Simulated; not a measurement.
Values are calculated unless marked as measured or tabulated.
Species: Pu I. Configuration: [Rn] 5f6 7s1 7d1 (not the ground configuration). Level of theory: Dirac Kohn-Sham, LDA (Slater exchange, Perdew-Wang correlation), spin-unpolarised, spherical densities, point nucleus; open shells are shared between the two j in proportion to 2j + 1 (a radial shooting solver on a logarithmic mesh with Libxc functionals).

Spin-orbit splittings of the eigenvalues, e(l+1/2) - e(l-1/2), with zeta = 2 splitting/(2l+1) and mean radii in bohr:

| shell | occ. | splitting (eV) | zeta (eV) | <r> j=l-1/2 | <r> j=l+1/2 |
|---|---|---|---|---|---|
| 2p | 6 | 4261 | 2840 | 0.04413 | 0.05465 |
| 3p | 6 | 987.3 | 658.2 | 0.1337 | 0.1526 |
| 3d | 10 | 197.9 | 79.15 | 0.1314 | 0.1369 |
| 4p | 6 | 260.5 | 173.6 | 0.3070 | 0.3443 |
| 4d | 10 | 47.54 | 19.02 | 0.3400 | 0.3510 |
| 4f | 14 | 12.62 | 3.607 | 0.3380 | 0.3434 |
| 5p | 6 | 63.67 | 42.45 | 0.6634 | 0.7436 |
| 5d | 10 | 9.445 | 3.778 | 0.8282 | 0.8566 |
| 5f | 6 | 1.022 | 0.2921 | 1.391 | 1.451 |
| 6p | 6 | 9.970 | 6.646 | 1.592 | 1.852 |
| 7d | 1 | 0.02899 | 0.01160 | 11.71 | 11.99 |

Timing: the calculation behind this took 0.27 s on one thread (processor not recorded).
